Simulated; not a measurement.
Reactions of CH3BFNS (`BN=C(F)S`).

Isolated molecules relaxed with PBE0-D4/def2-TZVP; ΔE leaves out vibrations. CCSD(T)/CBS is the MP2 limit (def2-TZVPP, def2-QZVPP) plus CCSD(T) − MP2 in def2-TZVPP, frozen cores. This one scheme is used for every species, atoms too. Double bonds are as drawn, so ΔE can hold a change between cis and trans. Functionals use def2-TZVPP. B3LYP here is the variant with VWN-RPA as its local correlation; programs differ in this. No spin–orbit coupling; open shells (•) take unrestricted orbitals. Spin–orbit coupling would lower the free atoms: a little for B, C, F, S. Each species was taken in one conformer, which may not be the lowest.

```
                                                          reaction  MP2/CBS(def2) (kJ/mol)  B3LYP-D4 (kJ/mol)  r2SCAN-D4 (kJ/mol)  CCSD(T)/CBS(def2) (kJ/mol)
                                         `B/N=C(/F)S` → `N=C(F)BS`                     -40                -29                 -33                         -46
`B/N=C(/F)S` + `[CH2]1[NH][AlH]1` → `B[N]1[CH2][AlH]1` + `N=C(F)S`                     -27                -21                 -22                         -28
                      `B/N=C(/F)S` → B• + C• + F• + 3 H• + N• + S•                    3071               3022                3031                        2976
                 `B/N=C(/F)S` + `N[SiH3]` → `BN[SiH3]` + `N=C(F)S`                     -26                -19                 -21                         -30
                     `B/N=C(/F)S` + `CNCN` → `BN(C)CN` + `N=C(F)S`                     -45                -34                 -39                         -46
                 `B/N=C(/F)S` + `NB(O)Cl` → `BOB(N)Cl` + `N=C(F)S`                      -5                  1                   2                          -9
                                 `B/N=C(/F)S` + H₂ → `BN=CF` + H₂S                     -49                -53                 -47                         -58
                                         `B/N=C(/F)S` → `N=CB(F)S`                    -189               -169                -169                        -193
    `B/N=C(/F)S` + `[AlH2][SiH3]` → `[BH2][AlH][SiH3]` + `N=C(F)S`                     147                151                 144                         136
             `B/N=C(/F)S` + `CN[SiH3]` → `BN(C)[SiH3]` + `N=C(F)S`                     -36                -25                 -27                         -38
```

Largest T1 diagnostic: 0.016, for `N=C(F)BS`.

Wall-clock times of runs on species here (2 to 14 atoms): PBE0-D4/def2-TZVPP single point (19 runs), 0.05 to 5.5 s each on 2 to 4 threads; B3LYP-D4/def2-TZVPP single point (19 runs), 0.1 to 8 s each on 2 to 4 threads; CCSD(T)/def2-QZVPP single point (4 runs), 0.15 to 49 s each on 2 to 4 threads, plus one NVIDIA H100 GPU for one of the runs; PBE0-D4/def2-TZVP relaxation (19 runs), 0.15 s to 2 min each on 2 to 4 threads; CCSD(T)/def2-TZVPP single point (19 runs), 0.1 s to 11 min each on 2 to 4 threads; PBE0-D4/def2-TZVP vibrational analysis (18 runs), 0.15 s to 3.8 min each on 2 to 4 threads. They ran on various AMD EPYC, Arm Neoverse and Intel Xeon processors (where recorded). Some hosts and some GPUs were shared, and the program was a development build.
